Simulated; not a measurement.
## Molecular dynamics of ClH₃O₂Sn

Input file:

```yaml
crystal:
  periodic: [false, false, false]
  atoms:
    - { symbol: Sn, position_ang: [-0.044482, 0.046805, -0.026026] }
    - { symbol: Cl, position_ang: [0.018119, -0.047121, 2.31737] }
    - { symbol: O, position_ang: [1.768282, -0.066125, -0.707912] }
    - { symbol: H, position_ang: [2.221394, -0.894918, -0.665312] }
    - { symbol: H, position_ang: [-0.757762, 1.470547, -0.569659] }
    - { symbol: O, position_ang: [-0.993233, -1.562394, -0.571757] }
    - { symbol: H, position_ang: [-1.319917, -2.143494, 0.098897] }
basis:
  gaussian: { orbitals: def2-SVP }
hamiltonian:
  xc: hf
md:
  timestep: 1.0
  n_steps: 250
  ensemble: nvt_langevin
  temperature: 3000.0
  initial_velocities: maxwell_boltzmann
  seed: 369385
  friction: 0.05
```

Launched with:

```bash
$ dft run input.yaml --threads 2 --pin off --max-ram 3072MiB --backend cpu --events-out ev --progress --plain --runs-dir out
```

It starts from a relaxed structure.

Output, in part (one step line in 9, the closing report, with atoms numbered from 0):

```
md step     0: t =     0.00 fs  T =  2571.4 K  F+E_penalty+E_count = -22425.29174522 eV  E_kin = 2.326680 eV  (35 SCF iters)
md step     9: t =     9.00 fs  T =  1129.4 K  F+E_penalty+E_count = -22424.06269780 eV  E_kin = 1.021868 eV  (28 SCF iters)
md step    18: t =    18.00 fs  T =  1521.5 K  F+E_penalty+E_count = -22423.77345078 eV  E_kin = 1.376729 eV  (36 SCF iters)
md step    27: t =    27.00 fs  T =  2710.7 K  F+E_penalty+E_count = -22424.08112280 eV  E_kin = 2.452654 eV  (38 SCF iters)
md step    36: t =    36.00 fs  T =  2228.5 K  F+E_penalty+E_count = -22424.03702915 eV  E_kin = 2.016351 eV  (39 SCF iters)
md step    45: t =    45.00 fs  T =  2616.8 K  F+E_penalty+E_count = -22424.33518442 eV  E_kin = 2.367773 eV  (38 SCF iters)
md step    54: t =    54.00 fs  T =  1952.2 K  F+E_penalty+E_count = -22423.55786174 eV  E_kin = 1.766358 eV  (39 SCF iters)
md step    63: t =    63.00 fs  T =  3887.7 K  F+E_penalty+E_count = -22424.26876600 eV  E_kin = 3.517644 eV  (39 SCF iters)
md step    72: t =    72.00 fs  T =  3401.8 K  F+E_penalty+E_count = -22423.66937978 eV  E_kin = 3.078049 eV  (37 SCF iters)
md step    81: t =    81.00 fs  T =  3896.9 K  F+E_penalty+E_count = -22424.07020963 eV  E_kin = 3.525990 eV  (28 SCF iters)
md step    90: t =    90.00 fs  T =  2041.3 K  F+E_penalty+E_count = -22423.85946818 eV  E_kin = 1.846967 eV  (39 SCF iters)
md step    99: t =    99.00 fs  T =  2387.5 K  F+E_penalty+E_count = -22423.90770852 eV  E_kin = 2.160263 eV  (39 SCF iters)
md step   108: t =   108.00 fs  T =  3511.5 K  F+E_penalty+E_count = -22423.58821590 eV  E_kin = 3.177278 eV  (38 SCF iters)
md step   117: t =   117.00 fs  T =  3938.3 K  F+E_penalty+E_count = -22424.31556926 eV  E_kin = 3.563458 eV  (39 SCF iters)
md step   126: t =   126.00 fs  T =  2699.7 K  F+E_penalty+E_count = -22424.11244164 eV  E_kin = 2.442769 eV  (40 SCF iters)
md step   135: t =   135.00 fs  T =  3120.8 K  F+E_penalty+E_count = -22423.30510145 eV  E_kin = 2.823773 eV  (38 SCF iters)
md step   144: t =   144.00 fs  T =  2202.7 K  F+E_penalty+E_count = -22421.93143099 eV  E_kin = 1.993010 eV  (40 SCF iters)
md step   153: t =   153.00 fs  T =  3220.5 K  F+E_penalty+E_count = -22421.11505074 eV  E_kin = 2.913979 eV  (43 SCF iters)
md step   162: t =   162.00 fs  T =  2020.4 K  F+E_penalty+E_count = -22420.99059425 eV  E_kin = 1.828129 eV  (43 SCF iters)
md step   171: t =   171.00 fs  T =  3912.1 K  F+E_penalty+E_count = -22423.57492021 eV  E_kin = 3.539729 eV  (40 SCF iters)
md step   180: t =   180.00 fs  T =  1901.5 K  F+E_penalty+E_count = -22422.73325711 eV  E_kin = 1.720524 eV  (40 SCF iters)
md step   189: t =   189.00 fs  T =  1809.3 K  F+E_penalty+E_count = -22423.10793263 eV  E_kin = 1.637061 eV  (40 SCF iters)
md step   198: t =   198.00 fs  T =  2151.0 K  F+E_penalty+E_count = -22423.47779950 eV  E_kin = 1.946259 eV  (40 SCF iters)
md step   207: t =   207.00 fs  T =  2267.5 K  F+E_penalty+E_count = -22423.93875088 eV  E_kin = 2.051645 eV  (39 SCF iters)
md step   216: t =   216.00 fs  T =  2794.3 K  F+E_penalty+E_count = -22424.35984110 eV  E_kin = 2.528359 eV  (40 SCF iters)
md step   225: t =   225.00 fs  T =  4199.1 K  F+E_penalty+E_count = -22424.83529428 eV  E_kin = 3.799397 eV  (26 SCF iters)
md step   234: t =   234.00 fs  T =  2790.1 K  F+E_penalty+E_count = -22424.03679915 eV  E_kin = 2.524508 eV  (28 SCF iters)
md step   243: t =   243.00 fs  T =  2742.0 K  F+E_penalty+E_count = -22423.98077679 eV  E_kin = 2.480981 eV  (40 SCF iters)
md step   250: t =   250.00 fs  T =  1816.1 K  F+E_penalty+E_count = -22423.98954568 eV  E_kin = 1.643234 eV  (61 SCF iters)
Total energy: -22423.98954568 eV, -824.0664162777 hartree
Atom 0 at     0.355093    -0.037382     0.398997 Å, force     1.769373    -1.433529     1.496877 eV/Å
Atom 1 at     0.451660     0.039900     3.045750 Å, force    -0.426228     0.357510    -2.708665 eV/Å
Atom 2 at     1.860095    -1.394522     0.339265 Å, force    -1.105169     1.117017    -0.361734 eV/Å
Atom 3 at     2.651541    -1.318300     0.865690 Å, force    -0.625631     0.225749    -0.048082 eV/Å
Atom 4 at     0.608386     1.310643    -0.697713 Å, force    -0.032338    -0.374566     1.066067 eV/Å
Atom 5 at    -1.196035    -0.956171    -0.357083 Å, force    -3.507182     1.492729     0.581284 eV/Å
Atom 6 at    -2.161419    -0.581836    -0.318137 Å, force     3.927177    -1.384911    -0.025747 eV/Å
Dipole moment:    -0.187781     0.732507    -0.412695 e Å
```

All steps were run. A run of 0.25 ps of so small a system gives no equilibrium averages.

The same pairs are bonded in the first frame and the last. Pairs count as bonded within 1.25 times the sum of covalent radii (0.12 Å more for H–H).

Last frame:

```xyz
7
Properties=species:S:1:pos:R:3
Sn 0.355 -0.037 0.399
Cl 0.452 0.040 3.046
O 1.860 -1.395 0.339
H 2.651 -1.318 0.866
H 0.608 1.311 -0.698
O -1.196 -0.956 -0.357
H -2.161 -0.582 -0.318
```

Time of the run: 5 min on 2 threads of Arm Neoverse V1, with other jobs on the host, peak memory 0.17 GiB.
